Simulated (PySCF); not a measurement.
Scan of CF3 (anion, charge -1), singlet: umbrella (inversion) coordinate, bond length relaxed. Scanned: angle between the C-F bonds and the threefold axis (90 = planar). Other coordinates (C-F bond length) were minimised at PBE0/def2-TZVP.

- RKS-BP86/6-31G* = restricted BP86/6-31G*, spherical d (PySCF 2.14.0)
- RHF/aug-cc-pVDZ (PySCF)
- MP2 on RHF/aug-cc-pVDZ, 4 core orbitals frozen (PySCF)

Energies in kcal/mol, each method relative to its own lowest point.

```tsv
a / °	RKS-BP86/6-31G*	RHF	MP2
99	—	74.4	67.0
102	55.9	55.3	49.4
105	39.2	37.8	33.8
108	24.7	23.1	20.8
111	(withheld)	11.5	10.6
114	4.9	3.7	3.6
117	0.4	0.0	0.0
120	0.0	(withheld)	(withheld)
123	4.0	(withheld)	4.9
126	12.8	(withheld)	14.1
129	26.8	36.7	28.5
132	46.4	61.6	48.4
```

### Question
Fill in the missing entries.

### Answer

- 111, RKS-BP86/6-31G*: 13.1
- 120, RHF: 0.9
- 120, MP2: 0.3
- 123, RHF: 7.0
- 126, RHF: 18.7

Dashes: no converged value, or the column stops at the first point that the program doubted or that broke a chosen test of continuity, which isn't proof of a fault.

The scan ran from 90.0 to 132.0; beyond the range shown the relaxed coordinates jump or full CI changes its symmetry label.
